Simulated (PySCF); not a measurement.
## Spin states and ions at one geometry of Ra(OH)2

PySCF 2.14.0, RKS PBE0, Ra CRENBL with ECP78, O def2-SVP, H def2-SVP; non-relativistic Hamiltonian with scalar-relativistic core potentials where named; density fitting; no spin-orbit coupling; singlets restricted, open shells unrestricted. The geometry is relaxed for charge 0, singlet, vacuum:

```xyz
5

Ra    0.3851   -1.1439    0.0778
O    -0.0345    0.2341    1.9290
H    -0.2769    0.9937    2.4617
O    -0.0345   -0.0292   -1.9430
H    -0.2769    0.6513   -2.5735
```

Energies count from the relaxed state; an electron taken off or put on is at rest in vacuum. Charges and spins are Mulliken's.

| state | energy (eV) | spin squared | charge on Ra1 (e) | spin on Ra1 (e) | dipole about the centre of mass (D) |
| --- | --- | --- | --- | --- | --- |
| charge 0, singlet, vacuum | 0.00 | 0.00 | 1.06 | 0.00 | 4.66 |
| charge +1, doublet, vacuum | 8.06 | 0.76 | 1.45 | -0.04 | 0.62 |
| charge -1, doublet, vacuum | -0.25 | 0.75 | 0.12 | 1.01 | 3.31 |

**Question.** What does the state charge 0, triplet, vacuum give?

**Answer.** energy (eV) 3.99, spin squared 2.01, charge on Ra1 (e) 0.54, spin on Ra1 (e) 1.02, dipole about the centre of mass (D) 2.76.

With an electron taken off (doublet) the charges change, summed by element, by Ra +0.39 e, O +0.46 e, H +0.15 e. The vertical ionisation energy is 8.06 eV, against −ε(HOMO) = 6.05 eV of the relaxed state. The level lies 2.0 eV too high, as is usual for semilocal functionals and global hybrids, which keep a self-interaction error.

With an electron put on (doublet) the charges change, summed by element, by Ra -0.94 e, O +0.01 e, H -0.07 e. The vertical electron affinity is 0.25 eV, against −ε(LUMO) = 1.26 eV of the relaxed state. The basis has no diffuse functions, which an added electron needs. The added electron's level lies above zero.

Open shells may have lower solutions than those found.

Time and hardware: 6 timed runs behind this (inputs of 5 atoms) took 1.2 to 38 s of wall time each (median 4.2 s), on 2 threads of Intel Xeon Platinum 8488C (Sapphire Rapids). The hosts were shared with other jobs.
